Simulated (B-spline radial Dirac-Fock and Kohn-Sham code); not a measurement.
3d5/2 emission of Pa⁶⁺

System: protactinium as Pa⁶⁺, configuration 1s2 2s2 2p6 3s2 3p6 3d10 4s2 4p6 4d10 4f14 5s2 5p6 5d10 6s2 6p5.

Input file task.json (cfg lists n, l and occupation; rrms is the nuclear radius in fm):

```json
{"items": [{
  "Z": 91,
  "q": 6,
  "cfg": [[1, 0, 2], [2, 0, 2], [2, 1, 6], [3, 0, 2], [3, 1, 6], [3, 2, 10], [4, 0, 2], [4, 1, 6], [4, 2, 10], [4, 3, 14], [5, 0, 2], [5, 1, 6], [5, 2, 10], [6, 0, 2], [6, 1, 5]],
  "A": 231,
  "rrms": 5.6995,
  "do": ["binding", "quiet", "decay"],
  "holes": ["K", "L1", "L2", "L3", "M1", "M2", "M3", "M4", "M5", "N1", "N2", "N3", "N4", "N5", "N6", "N7"]
}]}
```

Launch: `python xray_run.py task.json out`

Model: a relativistic independent-particle model: LDA orbitals of the hole state, radiative multipoles to third order, Auger rates from the Coulomb interaction with a continuum orbital, Dirac-Fock energies. Program: a B-spline atomic structure program.

| line | multipole | energy (eV) | rate (s⁻¹) | share (%) |
| --- | --- | --- | --- | --- |
| M5-N3 | E1 | 2431.7 | 6.49e+12 | 2.79 |
| M5-N6 | E1 | 3076.3 | 1.09e+13 | 4.68 |
| M5-N7 | E1 | 3086.3 | 2.13e+14 | 91.7 |
| M5-O3 | E1 | – | 1.50e+12 | 0.646 |
| M5-P3 | E1 | 3439.4 | 2.78e+11 | 0.119 |

The listed lines hold 100.0 % of the radiative rate. A dash stands for an energy that rests on an unreliable hole state. The radiative width is 0.153 eV in the length form and 0.153 eV in the velocity form; the two differ because the transition energies are not eigenvalue differences of the potential that gave the orbitals.

Values without a named source are computed, but for edge energies of neutral atoms, which are taken from tables.
